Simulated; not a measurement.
Reactions of ClF₂HSi (`F[SiH](F)Cl`).

Gas-phase electronic energies from the program, PBE0-D4/def2-TZVP geometries. CCSD(T)/CBS is the MP2 limit (def2-TZVPP, def2-QZVPP) plus CCSD(T) − MP2 in def2-TZVPP, frozen cores. This one scheme is used for every species, atoms too. No spin–orbit coupling; open shells (•) take unrestricted orbitals. Spin–orbit coupling would lower the free atoms: a little for Cl, F, Si. Bonds to Ge are less sure, by a few kJ/mol each and by 10 to 20 or more in all where they break to atoms, as the def2 sets lack core-valence functions. Scalar relativity is left out up to krypton. One conformer a species, not always the lowest. Close contacts that the SMILES don't draw, and that count in the energies: S···B 2.11 Å in `BCS[SiH](F)Cl`.

```tsv
reaction	MP2/CBS(def2) (eV)	HF/CBS(def2) (eV)
`F[SiH](F)Cl` + H–F → `F[SiH](F)F` + HCl	-0.51	-0.73
`F[SiH](F)Cl` + `BCS` → `BCS[SiH](F)Cl` + H–F	0.45	1.40
`F[SiH](F)Cl` → H• + `F[Si](F)Cl`•	4.37	3.58
`F[SiH](F)Cl` → Cl• + 2 F• + H• + Si•	21.04	15.25
`F[SiH](F)Cl` + `[NH2][GeH3]` → `F[SiH](Cl)[NH][GeH3]` + H–F	0.59	0.83
```

(1) Give the CCSD(T)/CBS values in the same order. (Best estimate.)

Largest T1 diagnostic: 0.013, for `F[Si](F)Cl`•.

Results:

(1) The calculation gave: -0.55, 0.59, 4.49, 20.17, 0.62 eV.

Wall-clock times of runs on species here (2 to 11 atoms): CCSD(T)/def2-QZVPP single point (2 runs), 0.75 to 0.95 s each on 2 threads; PBE0-D4/def2-TZVP vibrational analysis (8 runs), 1.2 s to 4.2 min each on 2 to 4 threads. The processor was Arm Neoverse V1 (where recorded). Some hosts were shared, so the times are rough. The program was a development build.
